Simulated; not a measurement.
Reactions of `C[O][Al]([OH])[SH]`.

Program: an electronic-structure code. Geometries: PBE0-D4/def2-TZVP. ΔE: electronic, gas phase. CCSD(T)/CBS adds triple-zeta CCSD(T) − MP2 to the extrapolated MP2 energy (def2 sets, frozen cores). This one scheme is used for every species. Double bonds are as drawn, so ΔE can hold a change between cis and trans. Functionals use def2-TZVPP. def2 core potentials past Kr. For Br, Cd, Ge outer-core shells are correlated without core-valence functions, which leaves a few kJ/mol of doubt a bond. Scalar relativity is left out up to krypton. Each species was taken in one conformer, which may not be the lowest.

```json
{"reaction": "`C[O][Al]([OH])[SH]` + `[F][AlH][O][SiH3]` → `[OH][Al]([SH])[O][SiH3]` + `C[O][AlH][F]`", "CCSD(T)/CBS(def2) (kJ/mol)": "-6"}
{"reaction": "`C[O][Al]([OH])[SH]` + `C[O][AlH][SH]` → `[OH][Al]([SH])[SH]` + `C[O][AlH][O]C`", "CCSD(T)/CBS(def2) (kJ/mol)": "-1"}
{"reaction": "`C[O][Al]([OH])[SH]` + `[Cl][Cd][Br]` → `C[O][Al]([OH])[Br]` + `[SH][Cd][Cl]`", "CCSD(T)/CBS(def2) (kJ/mol)": "-4"}
{"reaction": "`C[O][Al]([OH])[SH]` + `CCCCCC` → `C[CH2][Al]([SH])[O]C` + `CCCCO`", "CCSD(T)/CBS(def2) (kJ/mol)": "182"}
{"reaction": "`C[O][Al]([OH])[SH]` + `CCB(C)F` → `C[CH2][Al]([OH])[SH]` + `COB(C)F`", "CCSD(T)/CBS(def2) (kJ/mol)": "?"}
{"reaction": "`C[O][Al]([OH])[SH]` + `O[SiH]([SiH3])[GeH3]` → `C[O][Al]([OH])[SiH3]` + `O[SiH](S)[GeH3]`", "CCSD(T)/CBS(def2) (kJ/mol)": "?"}
{"reaction": "`C[O][Al]([OH])[SH]` + `F[CH2][GeH3]` → `C[O][Al]([OH])[F]` + `S[CH2][GeH3]`", "CCSD(T)/CBS(def2) (kJ/mol)": "-132"}
{"reaction": "`C[O][Al]([OH])[SH]` + `NBF` → `CNBF` + `[OH][Al]([OH])[SH]`", "CCSD(T)/CBS(def2) (kJ/mol)": "-30"}
{"reaction": "`C[O][Al]([OH])[SH]` + `C/N=C\\CCl` → `C[O][Al]([OH])[CH2]Cl` + `C/N=C/S`", "CCSD(T)/CBS(def2) (kJ/mol)": "?"}
{"reaction": "`C[O][Al]([OH])[SH]` + `ClC[SiH2]Cl` → `C[O][Al]([OH])[Cl]` + `S[SiH2]CCl`", "CCSD(T)/CBS(def2) (kJ/mol)": "-14"}
```

Task: Fill in the missing values. (An estimate is asked.)

Result: the program gave: `C[O][Al]([OH])[SH]` + `CCB(C)F` → `C[CH2][Al]([OH])[SH]` + `COB(C)F`: -3.4 kJ/mol; `C[O][Al]([OH])[SH]` + `O[SiH]([SiH3])[GeH3]` → `C[O][Al]([OH])[SiH3]` + `O[SiH](S)[GeH3]`: +31.4 kJ/mol; `C[O][Al]([OH])[SH]` + `C/N=C\CCl` → `C[O][Al]([OH])[CH2]Cl` + `C/N=C/S`: +101.4 kJ/mol.

Largest T1 diagnostic: 0.013, for `C[O][Al]([OH])[SiH3]`.

Wall-clock times of runs on species here (3 to 20 atoms): PBE0-D4/def2-TZVPP single point (31 runs), 0.45 to 7.5 s each on 2 to 4 threads, plus one NVIDIA H100 GPU for 4 of the runs; PBE0-D4/def2-TZVP relaxation (31 runs), 3 s to 1.8 min each on 2 to 4 threads, plus one NVIDIA H100 GPU for 4 of the runs; CCSD(T)/def2-TZVPP single point (31 runs), 2.3 s to 16 min each on 2 to 4 threads, plus one NVIDIA H100 GPU for 8 of the runs; PBE0-D4/def2-TZVP vibrational analysis (24 runs), 11 s to 4 min each on 2 to 4 threads, plus one NVIDIA H100 GPU for one of the runs. They ran on various AMD EPYC, Arm Neoverse and Intel Xeon processors (where recorded). Some hosts and some GPUs were shared, and the program was a development build.
